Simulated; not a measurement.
Po+, configuration [Xe] 4f13 5d10 6s1 6p5 (not the ground configuration).

All-electron calculation, Dirac Kohn-Sham, PBEsol, spin-unpolarised, spherical densities, point nucleus; open shells fill j = l - 1/2 first. Program: a radial shooting solver on a logarithmic mesh with Libxc functionals.

Energy parts (eV):
| part | energy |
|---|---|
| total | -605036.69 |
| kinetic | 711195.50 |
| electron-nucleus | -1535012.33 |
| Hartree | 229653.60 |
| exchange-correlation | -10873.45 |

Orbitals (lengths in bohr, moments of r in powers of bohr):
orbital  occ.  eigenvalue (eV)      <r^2>   <1/r>  small-component weight
1s1/2       2        -93114.89  0.0003354   105.4                1.03e-01
2s1/2       2        -16817.77   0.005017   26.15                2.39e-02
2p1/2       2        -16165.18   0.003518   26.08                2.40e-02
2p3/2       4        -13709.79   0.004697   20.52                2.10e-02
3s1/2       2        -4108.591    0.03249   9.576                8.09e-03
3p1/2       2        -3813.884    0.02946   9.481                8.04e-03
3p3/2       4        -3262.262    0.03574   8.024                7.15e-03
3d3/2       4        -2781.678    0.02716   7.925                7.04e-03
3d5/2       6        -2665.242    0.02886   7.606                6.80e-03
4s1/2       2        -979.0807     0.1539   4.089                2.84e-03
4p1/2       2        -850.4614     0.1554   3.979                2.74e-03
4p3/2       4        -712.4282     0.1854   3.475                2.40e-03
4d3/2       4        -503.8377     0.1900   3.287                2.20e-03
4d5/2       6        -477.9617     0.2001   3.175                2.11e-03
4f5/2       6        -206.8938     0.2092   2.867                1.77e-03
4f7/2       7        -200.7528     0.2149   2.825                1.73e-03
5s1/2       2        -192.2168     0.7155   1.748                8.19e-04
5p1/2       2        -146.1740     0.8038   1.632                7.32e-04
5p3/2       4        -117.6682     0.9711   1.446                6.21e-04
5d3/2       4         -51.8948      1.404   1.192                4.39e-04
5d5/2       6         -48.0825      1.496   1.151                4.15e-04
6s1/2       1         -28.2006      4.186  0.6735                1.56e-04
6p1/2       2         -17.4552      5.795  0.5679                1.11e-04
6p3/2       3         -14.0993      7.303  0.4991                8.76e-05

The highest occupied level is 6p3/2 at -14.099 eV. The density falls to 0.001 e/bohr^3 at r = 4.37 bohr.

Time and hardware: the run behind this needed 0.17 s (wall time) on one thread (processor not recorded).
